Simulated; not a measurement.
A set of 12 reactions (ligand exchange), with CCSD(T)/CBS values in kJ/mol:

```json
{"reaction": "`C#[C][Ge]([F])([Cl])[Cl]` + H–F → `C#[C][Ge]([F])([F])[Cl]` + HCl", "ΔE": "9.5"}
{"reaction": "`C[NH][Ge]([F])([F])[F]` + `N=C=O` → `O=C=[N][Ge]([F])([F])[F]` + CH₃NH₂", "ΔE": "-8.9"}
{"reaction": "`[SiH3][Al]1[CH2][GaH]1` + `C=C[SiH2]N` → `C=C[SiH2]N[SiH3]` + `[CH2]1[AlH][GaH]1`", "ΔE": "-40.7"}
{"reaction": "`C=C[SiH2]NC` + `F[SiH](F)S` → `C=C[SiH2]S[SiH](F)F` + CH₃NH₂", "ΔE": "-24.2"}
{"reaction": "`CN(BF)CF` + `C#C[SeH]` → `C#C[Se]BF` + `CNCF`", "ΔE": "57.5"}
{"reaction": "`[BH2][GaH][O]C` + `CN[SiH2]S` → `BN(C)[SiH2]S` + `C[O][GaH2]`", "ΔE": "-152.3"}
{"reaction": "`[OH][Zn][CH2]Br` + CH₃SH → `C[S][Zn][OH]` + `CBr`", "ΔE": "-95.8"}
{"reaction": "`BCCCO` + `C=C=CN` → `BNC=C=C` + `CCCO`", "ΔE": "-156.2"}
{"reaction": "`BC[SiH2][SiH3]` + H₂Te → `[SiH3][SiH2][TeH]` + `BC`", "ΔE": "-52.9"}
{"reaction": "`C=[CH][InH][CH3]` + HCl → `C=[CH][InH][Cl]` + CH₄", "ΔE": "-164.4"}
{"reaction": "`FC[SiH](F)[SiH3]` + CH₃OH → `CO[SiH](F)[SiH3]` + `CF`", "ΔE": "-131.4"}
{"reaction": "`FC[SiH](F)[SiH3]` + H₂S → `FC[SiH]([SiH3])S` + H–F", "ΔE": "63.4"}
```

Isolated molecules relaxed with PBE0-D4/def2-TZVP; ΔE leaves out vibrations. CBS: MP2 limit from def2 TZ/QZ plus the TZ coupled-cluster correction, frozen cores. This one scheme is used for every species. Functionals use def2-TZVPP. B3LYP here is the variant with VWN-RPA as its local correlation; programs differ in this. def2 core potentials past Kr. For Br, Ga, Ge, In, Se, Te outer-core shells are correlated without core-valence functions, which leaves a few kJ/mol of doubt a bond. Scalar relativity is left out up to krypton. One conformer a species, not always the lowest.

**Question.** Give the mean, mean absolute and largest difference (level minus CCSD(T)/CBS, kJ/mol) for: r2SCAN-D4, PBE0-D4, B3LYP-D4, ωB97X-V, ωB97M-V, B2PLYP, PBE, r2SCAN, PBE0, MP2/def2-TZVPP, CCSD(T)/def2-TZVPP, SCS-MP2/def2-QZVPP, MP2/CBS(def2), CCSD/CBS(def2). (Estimate.)

**Answer.** The program gave:
```tsv
level	mean	mean absolute	largest
r2SCAN-D4	-0.7	3.6	8.5
PBE0-D4	0.6	4.0	14.0
B3LYP-D4	-0.4	2.6	6.9
ωB97X-V	0.9	3.1	7.9
ωB97M-V	0.7	3.7	7.0
B2PLYP	-0.3	3.9	11.8
PBE	2.7	5.3	23.8
r2SCAN	-0.4	3.7	9.2
PBE0	1.5	3.2	15.9
MP2/def2-TZVPP	-2.0	3.8	-10.9
CCSD(T)/def2-TZVPP	1.1	4.0	7.8
SCS-MP2/def2-QZVPP	-2.1	3.5	-11.2
MP2/CBS(def2)	-3.1	4.2	-8.3
CCSD/CBS(def2)	0.3	2.2	4.9
```

The largest T1 diagnostic in the set is 0.018, for `N=C=O` (customary mark 0.02).

CCSD(T)/CBS is a level of theory with its own doubt, and the functionals carry their triple-zeta basis error, so these figures describe this set and don't rank the functionals.

Wall-clock times of runs on species here (2 to 14 atoms): PBE0-D4/def2-TZVPP single point (44 runs), 0.15 to 6.5 s each on 2 to 4 threads, plus one NVIDIA H100 GPU for one of the runs; r2SCAN-D4/def2-TZVPP single point (44 runs), 0.45 to 12 s each on 2 to 4 threads, plus one NVIDIA H100 GPU for one of the runs; B97M-V/def2-TZVPP single point (41 runs), 0.45 to 21 s each on 2 to 4 threads; wB97M-V/def2-TZVPP single point (44 runs), 0.55 to 27 s each on 2 to 4 threads, plus one NVIDIA H100 GPU for one of the runs; PBE0-D4/def2-TZVP relaxation (44 runs), 0.6 to 79 s each on 2 to 4 threads, plus one NVIDIA H100 GPU for one of the runs; PBE0-D4/def2-TZVP vibrational analysis (40 runs), 1.2 s to 5.3 min each on 2 to 4 threads. They ran on various AMD EPYC, Arm Neoverse and Intel Xeon processors (where recorded). Some hosts and some GPUs were shared, and the program was a development build.
